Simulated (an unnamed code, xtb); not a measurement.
CH5AlCaO: which of two structures lies lower

Structure a is a singlet given by its coordinates and structure b is a singlet given by its coordinates. Both are isolated molecules in the gas phase, relaxed with PBE0-D3(BJ)/def2-SVP.

a (Å):

```yaml
atoms:
  - { symbol: C, position_ang: [-1.5550, -0.8177, 0.8926] }
  - { symbol: Al, position_ang: [0.2738, -0.4047, 1.4910] }
  - { symbol: Ca, position_ang: [-1.2783, 1.4129, 0.3044] }
  - { symbol: O, position_ang: [-0.1738, 1.2987, 2.2039] }
  - { symbol: H, position_ang: [-2.2504, -1.1791, 1.6737] }
  - { symbol: H, position_ang: [-1.6114, -1.5112, 0.0303] }
  - { symbol: H, position_ang: [0.7262, 0.3635, -0.0109] }
  - { symbol: H, position_ang: [1.4683, -1.0745, 2.3157] }
  - { symbol: H, position_ang: [0.4931, 1.7678, 2.7123] }
```

Close contacts (Å): C1–Al2 1.97, C1–Ca3 2.32, Al2–Ca3 2.67, Al2–O4 1.90, Ca3–O4 2.20, C1–H5 1.11, C1–H6 1.11, Al2–H7 1.75, Al2–H8 1.60, Ca3–H7 2.28, O4–H9 0.96.

b (Å):

```xyz
9

C     0.5621    0.2792   -0.9959
Al    0.0338    2.1075   -0.5310
Ca   -0.7214    3.2049    2.9537
O    -0.2576    2.5981    1.0694
H    -0.1606   -0.1702   -1.6993
H     1.5365    0.2718   -1.5151
H     0.6395   -0.3871   -0.1223
H    -0.1123    3.1919   -1.6974
H    -2.1300    3.1670    4.4380
```

Close contacts (Å): C1–Al2 1.96, Al2–O4 1.70, Ca3–O4 2.03, C1–H5 1.10, C1–H6 1.10, C1–H7 1.10, Al2–H8 1.60, Ca3–H9 2.05.

Task: Estimate E(b) − E(a) at the level CCSD(T)/def2-TZVP.

Result: Calculated at CCSD(T)/def2-TZVP: E(b) − E(a) = −19.0 kcal/mol, so structure b lies lower.

The same difference at several levels:

```csv
level,geometry,E(b) − E(a) (kcal/mol),departure from the last row (kcal/mol),"job, with rough time for the two"
PBE0-D3(BJ)/def2-SVP,PBE0-D3(BJ)/def2-SVP,−16.2,+2.8,"optimisation, 37 s"
HF/def2-TZVP,PBE0-D3(BJ)/def2-SVP,−30.9,−11.9,part of the CCSD(T) run
MP2/def2-TZVP,PBE0-D3(BJ)/def2-SVP,−19.3,−0.4,part of the CCSD(T) run
CCSD(T)/def2-TZVP,PBE0-D3(BJ)/def2-SVP,−19.0,,"single point, 71 s"
```

The levels shown agree on the order. The largest departure from CCSD(T)/def2-TZVP is that of HF/def2-TZVP, 11.9 kcal/mol. Levels run at GFN2-xTB geometries aren't shown.

With harmonic frequencies from PBE0-D3(BJ)/def2-SVP (ideal gas, rigid rotor, one conformer each, 298.15 K, 1 atm): on the last row, ΔE + ΔZPE = −20.6 kcal/mol. A mode under 50 cm⁻¹ makes harmonic enthalpies and free energies unreliable, so none is given.

The correlated steps freeze 12 core orbitals; the last core shell of Ca is correlated, in a basis made for valence electrons. Codes used: unnamed code; the last row on 2 threads of Arm Neoverse V2 on a shared host.
